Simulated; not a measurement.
```yaml
crystal:
  periodic: [false, false, false]
  atoms:
    - {symbol: C, position_ang: [-0.374818, 1.481118, 1.785943]}
    - {symbol: N, position_ang: [-0.970043, 0.654675, 1.168105]}
    - {symbol: Si, position_ang: [-0.667885, -0.101024, -0.388555]}
    - {symbol: C, position_ang: [-0.588344, -1.956709, -0.138013]}
    - {symbol: Ga, position_ang: [1.529562, 0.658681, -1.418227]}
    - {symbol: H, position_ang: [0.670066, 1.949949, 1.398751]}
    - {symbol: H, position_ang: [-0.689934, 1.900018, 2.723578]}
    - {symbol: H, position_ang: [-1.656595, 0.300731, -1.344999]}
    - {symbol: H, position_ang: [-1.543849, -2.232987, 0.224111]}
    - {symbol: H, position_ang: [-0.457830, -2.429612, -1.100285]}
    - {symbol: H, position_ang: [0.223037, -2.260188, 0.479480]}
    - {symbol: H, position_ang: [2.043270, 0.094918, -2.712472]}
    - {symbol: H, position_ang: [2.446275, 1.785176, -0.735296]}
basis:
  gaussian: {orbitals: aug-cc-pVTZ, final_grid: {core_spheres: 20, valence_spheres: 16, degree: 47}}
hamiltonian: {xc: {name: PBE}}
```

```sh
$ dft run in.yaml --threads 4 --pin off --events-out ev --progress --plain --max-ram 10444MiB
```

Shortened log:

```
Functional definition: PBE
1882 factors; their error is unknown
mean field evaluation 1: about -63914.8809 eV, gradient 9.7e1 eV
mean field evaluation 2: about -63813.6717 eV, gradient 1.9e2 eV
mean field evaluation 4: about -63932.7491 eV, gradient 2.8e1 eV
mean field evaluation 8: about -63934.6865 eV, gradient 4.4e-1 eV
mean field evaluation 16: about -63934.6432 eV, gradient 1.3e-3 eV
mean field -63934.64322668 eV, -2349.5548021227 hartree, gradient 4.7e-5 eV, S^2 0.000000; 0 other end points of the search recorded, 0 dependent functions left out
reference -63934.64331140 eV, -2349.5548052361 hartree; 36, 36 occupied and 395, 395 virtual orbitals, 1882 factors
Total energy: -63934.64331140 eV, -2349.5548052361 hartree
```

It took 8.5 s on 4 threads of an Intel Xeon Platinum 8488C on a shared host, with 1 GiB of host memory at the peak.
